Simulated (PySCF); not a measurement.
What settings do to a single point of [Ta(H2CO)4]3+

The sound run of [Ta(H2CO)4]3+ (singlet) uses PySCF 2.14.0, RKS B3LYP, Ta def2-SVP with ECP60, O def2-SVP, C def2-SVP, H def2-SVP; non-relativistic Hamiltonian with scalar-relativistic core potentials where named; density fitting; no spin-orbit coupling, grid (50, 194), threshold 1e-8 Eh and 55 cycles, at the relaxed geometry:

```xyz
17

Ta    0.0000    0.0000    0.0000
O     1.1954    1.0964    1.1034
C     1.9333    1.7699    1.8729
H     1.9992    1.4969    2.9415
H     2.5031    2.6206    1.4570
O    -1.1954   -1.0964    1.1034
C    -1.9333   -1.7699    1.8729
H    -1.9992   -1.4969    2.9415
H    -2.5031   -2.6206    1.4570
O     1.1954   -1.0964   -1.1034
C     1.9333   -1.7699   -1.8729
H     2.5031   -2.6206   -1.4570
H     1.9992   -1.4969   -2.9415
O    -1.1954    1.0964   -1.1034
C    -1.9333    1.7699   -1.8729
H    -2.5031    2.6206   -1.4570
H    -1.9992    1.4969   -2.9415
```

There Ta1 has a Mulliken charge of 1.53 e and the dipole about the centre of mass is 0.00 D. Each run below changes one thing and starts from free metal ions and neutral atoms unless it says otherwise; with 55 cycles, smearing, a level shift and second-order steps follow where DIIS fails, and their cycles count. Energy shifts count from the sound run.

```
                                                       change        outcome  cycles  energy shift (eV)  largest force component (eV/Å)  charge on Ta1 (e)  dipole about the centre of mass (D)
                                       all coordinates × 1.05      converged      11               1.30                            1.58               1.57                                 0.00
                                                cycle limit 5  not converged       5                  –                               –                  –                                    –
                                               grid (40, 110)      converged      10            -0.0579                            0.05               1.53                                 0.00
                       H4 put 0.8 Å from Ta1, limit 69 cycles      converged      20              36.47                           99.79               1.78                                 2.54
start from a density of up to 30 smeared cycles (not counted)      converged       8             0.0000                            0.02               1.53                                 0.00
```

Question: How does the run with this change end: threshold 1e-05?

Answer: outcome converged, cycles 8, energy shift (eV) 0.0000, largest force component (eV/Å) 0.02, charge on Ta1 (e) 1.53, dipole about the centre of mass (D) 0.00.

Unsound on purpose, so not properties of the compound: H4 put 0.8 Å from Ta1, limit 69 cycles.

Forces carry noise of the integration grid, about 0.01 to 0.03 eV/Å.

Run times: 8 timed runs behind this (inputs of 17 atoms; 1 unconverged or failed) lasted 2.6 to 75 s of wall time each (median 8.1 s), on 4 threads of Intel Xeon 6975P-C (Granite Rapids). The hosts were shared with other jobs.
